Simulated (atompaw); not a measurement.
**Be (Z = 4): PAW (atompaw) pseudisation with PBE, scalar-relativistic reference atom.**

Input for atompaw 4.2.0.5:

```
Be 4
GGA-PBE scalarrelativistic loggrid 1500 logderivrange -3 5 201
2 2 0 0 0 0
2 0 1
2 1 0
0 0 0
c
v
v
1
3.00 2.50 2.70 2.55
y
1.9
n
y
-0.1
n
custom polynom vanderbiltortho sinc
2 -0.5 ultrasoft
3.00
1.70
3.00
3.00
PWSCFOUT
UPFDX 0.0125d0 UPFXMIN -7.d0 UPFZMESH 4.d0
END
```

Command:

```bash
atompaw < Be.input > Be.log
```

Resulting log (summary file):

```
Completed calculations for Be (AE)

 Exchange-correlation type: GGA, Perdew-Burke-Ernzerhof

 Radial integration grid is logarithmic
 r0 =   1.7861479E-03 h =   7.1445917E-03   n =      1500 rmax =   8.0000000E+01

 Scalar relativistic calculation

 AEatom converged in  19 iterations
   nz     =   4.00
   delta  =       8.012322028019E-17

 All Electron Orbital energies:
  n  l      occupancy      energy
  1  0      2.0000000E+00 -8.6572847E+00
  2  0      1.0000000E+00 -1.0069674E+00
  2  1      0.0000000E+00 -7.1853260E-01

 Total energy
   Total                    :      -28.56379189635783

 ---
 Completed calculations for Be (SC)

 Exchange-correlation type: GGA, Perdew-Burke-Ernzerhof

 Radial integration grid is logarithmic
 r0 =   1.7861479E-03 h =   7.1445917E-03   n =      1500 rmax =   8.0000000E+01

 Scalar relativistic calculation

 SCatom converged in   1 iterations
   nz     =   4.00
   delta  =       2.777264615612E-19

 Valence Electron Orbital energies:
  n  l      occupancy      energy
   2  0      1.0000000E+00 -1.0069674E+00
   2  1      0.0000000E+00 -7.1853260E-01

 Total energy
   Total                    :      -28.56379189635850
   Valence                  :       -5.84939060245345

 PAW parameters:
       lmax =            1
         rc =    3.0104459872666647
        irc =         1041
   rc_shape =    2.4997925036854989
    rc_vloc =    2.7043247246753355
    rc_core =    2.5539895263382242
   Vloc: Non norm-conserving form with l= 2;e=  -5.0000E-01
   Projector type: polynomial pseudization + Vanderbilt ortho.
   Sinc^2 compensation charge shape zeroed at   2.4998E+00

 Number of basis functions     4
 No.   n  nodes  l      Energy         Cp coeff         Occ
  1    2    1    0   -0.1006967E+01  0.8849662E+01  0.1000000E+01
  2  999    2    0    0.1900000E+01  0.2232251E+01  0.0000000E+00
  3    2    0    1   -0.7185326E+00 -0.3400363E+03  0.0000000E+00
  4  999    1    1   -0.1000000E+00 -0.5688134E+01  0.0000000E+00

 Eigenvalues of overlap operator (in the basis of projectors):
    1        9.74062104E-02
    2        5.84081338E-01
    3        2.03706210E+01
    4        8.40476902E+01

 Orbital leakage outside PAW augmentation regions
   orb  is_core?  %out_of_sphere
   1 0    T           0.00
   2 0    F          20.09
   2 1    F          25.34

 Summary of PAW energies
   Total valence energy     :     -5.84939114619496
   Smooth energy            :      1.29742163213461
   One center               :     -7.14681277832956
   Smooth kinetic           :      0.47151916582127
   Vloc energy              :     -0.01907515342257
   Smooth exch-corr         :     -0.43793035937107
   One-center xc            :     -4.55392586520843
```

The run took about 0.92 s on one core of a shared server CPU.
